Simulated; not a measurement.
Reaction (atomization): `F/C=C1/BN1` → B• + 2 C• + F• + 3 H• + N•

Gas-phase electronic energies from the program, PBE0-D4/def2-TZVP geometries. CCSD(T)/CBS is the MP2 limit (def2-TZVPP, def2-QZVPP) plus CCSD(T) − MP2 in def2-TZVPP, frozen cores. This one scheme is used for every species, atoms too. DFT in def2-TZVPP. No spin–orbit coupling; open shells (•) take unrestricted orbitals. Spin–orbit coupling would lower the free atoms: a little for B, C, F.

| level | ΔE (kJ/mol) | difference from CCSD(T)/CBS |
| --- | --- | --- |
| r2SCAN-D4 | 3294.8 | 51.7 |
| B97M-V | 3286.2 | 43.1 |
| r2SCANh-D4 | 3260.5 | 17.4 |
| ωB97M-V | 3290.5 | 47.4 |
| PBE-QIDH | 3257.1 | 14.0 |
| revPBE | 3272.3 | 29.2 |
| CAM-B3LYP | 3290.9 | 47.8 |
| SCS-MP2/def2-TZVPP | 3211.5 | -31.6 |
| CCSD(T)/def2-TZVPP | 3144.7 | -98.4 |
| HF/def2-QZVPP | 2251.9 | -991.2 |
| CCSD(T)/CBS | 3243.1 | 0 |

Largest T1 diagnostic among the species: 0.014.

From r2SCAN to r2SCAN0 (25 % exact exchange), in def2-TZVPP and without D4, ΔE moves by −84.0 kJ/mol: exact exchange takes away binding that semilocal exchange gives to molecules. In def2-TZVPP, CCSD(T) changes the Hartree–Fock value by +899.0 kJ/mol (the triples alone add +70.4 kJ/mol) and MP2 changes it by +1010.8 kJ/mol; breaking electron pairs costs correlation energy, which Hartree–Fock lacks. Leaving LDA and LC-ωPBE aside and taking each functional with its dispersion term where it has one, the values, not all of them listed here, spread over 297.6 kJ/mol, from BHLYP-D4 to PBE-D4. LDA lies +466.1 kJ/mol from PBE without D4, its usual overbinding.

For atomizations the MP2-based limit and the directly extrapolated one differ by several kJ/mol either way, and by 10 to 25 for some Ge, Se and Sn compounds, so smaller differences from it don't rank the levels.

Wall-clock times of runs on species here (8 atoms): PBE0-D4/def2-TZVPP single point, 2.2 s; BHLYP-D4/def2-TZVPP single point, 2.7 s; r2SCANh-D4/def2-TZVPP single point, 3.6 s; wB97M-V/def2-TZVPP single point, 8 s; PBE0-D4/def2-TZVP relaxation, 31 s; PBE0-D4/def2-TZVP vibrational analysis, 95 s. They ran on 2 threads of Intel Xeon Platinum 8488C. The hosts were shared, and the program was a development build.
